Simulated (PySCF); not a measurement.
Consider `FCc1ccccc1` (C7H7F). Non-hydrogen atoms are numbered in `[F:1][CH2:2][c:3]1[cH:4][cH:5][cH:6][cH:7][cH:8]1`.

Level of theory: ωB97X-D3(BJ)/ma-def2-TZVP single points in PySCF, grid level 2; every species was optimised with PBE0-D3(BJ)/def2-SVP. Thermal corrections: PBE0-D3(BJ)/def2-SVP frequencies, unscaled, ideal gas at 298.15 K and 1 bar, quasi-RRHO entropy.

Problem. What are the vertical and the adiabatic ionisation energy for forming the radical cation?

Solution. 9.43 eV vertical and 8.94 eV adiabatic, the latter with zero-point energy.

Problem. Where does the unpaired spin of the relaxed radical cation sit?

Solution. C6 (aromatic carbon) 0.45, C3 (aromatic carbon) 0.38, C4 (aromatic carbon) 0.10 (intrinsic atomic orbital populations).

Problem. What oxidation potential follows in DMF (IEF-PCM), given that Fc+/Fc comes at 4.54 V absolute with this functional and basis?

Solution. In the gas phase ΔG of oxidation is 8.919 eV, and solvation is -20.1 kJ/mol for the parent and -229.8 kJ/mol for the product, so the absolute potential is 6.75 V, or 2.20 V against Fc+/Fc. Fc+/Fc in DMF, 4.54 V, is ωB97X-D3(BJ)/ma-def2-TZVP on PBE0-D3(BJ)/def2-SVP structures with GFN2-xTB thermal terms. Benchmark calculations put it near 5.0 V in acetonitrile and DMSO, so it is about 0.5 V low, and the value against it can read up to that much too high. The solvent is electrostatics only, on gas-phase structures; the absolute scale refers to an electron at rest in vacuum.

Problem. How far is −ε(HOMO) from the vertical value by ΔSCF?

Solution. −ε(HOMO) = 9.68 eV, which is 0.25 eV above the ΔSCF value.

Differences come from unrounded values, so a last digit can differ from that of the printed terms.

Run time: the PySCF run behind this (15 atoms in its input) needed 37 min of wall time on one thread of Arm Neoverse V1, with a peak memory of 1.7 GiB. The host was shared with other jobs.
